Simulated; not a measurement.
Values are calculated unless marked as measured or tabulated.
The protactinium ion Pa36+, 55 electrons, occupied as [Kr] 4d10 4f8.75 5f0.25 (fractional occupations, a model configuration). Level of theory: scalar-relativistic Kohn-Sham, LDA (Slater exchange, Perdew-Wang correlation), spin-polarised, spherical densities, finite nucleus; open shells are filled with parallel spins first (spin-orbit coupling, left out, can overturn this in heavy ions); Fermi nuclear charge, rms radius 5.6995 fm (a radial shooting solver on a logarithmic mesh with Libxc functionals).

Unscreened Slater integrals over Kohn-Sham orbitals (hartree). They are taken over the spin-up orbitals. Empty in this configuration: 5s.

\begin{tabular}{lr}
integral & value \\ \hline
F0(5f,5f) & 1.3216 \\
F2(5f,5f) & 0.67863 \\
F4(5f,5f) & 0.46619 \\
F6(5f,5f) & 0.35453 \\
F0(5f,4f) & 1.6576 \\
F2(5f,4f) & 0.54331 \\
F4(5f,4f) & 0.28225 \\
F6(5f,4f) & 0.18508 \\
G0(5f,4f) & 0.15695 \\
G2(5f,4f) & 0.21642 \\
G4(5f,4f) & 0.17598 \\
G6(5f,4f) & 0.14034 \\
F0(5f,4d) & 1.6308 \\
F2(5f,4d) & 0.52901 \\
F4(5f,4d) & 0.26340 \\
G1(5f,4d) & 0.10837 \\
G3(5f,4d) & 0.12434 \\
G5(5f,4d) & 0.10908 \\
F0(5f,4p) & 1.6356 \\
F2(5f,4p) & 0.52324 \\
G2(5f,4p) & 0.10115 \\
G4(5f,4p) & 0.10033 \\
F0(5f,5s) & 1.4084 \\
G3(5f,5s) & 0.53974 \\
F0(4f,4f) & 2.7758 \\
F2(4f,4f) & 1.4678 \\
F4(4f,4f) & 0.95709 \\
F6(4f,4f) & 0.69998 \\
F0(4f,4d) & 2.6686 \\
F2(4f,4d) & 1.3328 \\
F4(4f,4d) & 0.86606 \\
G1(4f,4d) & 1.4035 \\
G3(4f,4d) & 0.95601 \\
G5(4f,4d) & 0.69869 \\
F0(4f,4p) & 2.6914 \\
F2(4f,4p) & 1.3634 \\
G2(4f,4p) & 1.1091 \\
G4(4f,4p) & 0.80590 \\
F0(4f,5s) & 1.8308 \\
G3(4f,5s) & 0.20358 \\
F0(4d,4d) & 2.6140 \\
F2(4d,4d) & 1.3339 \\
F4(4d,4d) & 0.90494 \\
F0(4d,4p) & 2.6321 \\
F2(4d,4p) & 1.3513 \\
G1(4d,4p) & 1.6935 \\
G3(4d,4p) & 1.0785 \\
F0(4d,5s) & 1.8130 \\
G2(4d,5s) & 0.21700 \\
F0(4p,4p) & 2.6568 \\
F2(4p,4p) & 1.3855 \\
F0(4p,5s) & 1.8195 \\
G1(4p,5s) & 0.18487 \\
F0(5s,5s) & 1.5277 \\
\end{tabular}

Derived for the open shells (J is the average intra-shell exchange parameter used in DFT+U). 4f: F4/F2 = 0.652, F6/F2 = 0.477, J = (286 F2 + 195 F4 + 250 F6)/6435 = 0.1214 hartree. 5f: F4/F2 = 0.687, F6/F2 = 0.522, J = (286 F2 + 195 F4 + 250 F6)/6435 = 0.05806 hartree.

The run behind this took 0.24 s (wall time) on one thread (processor not recorded).
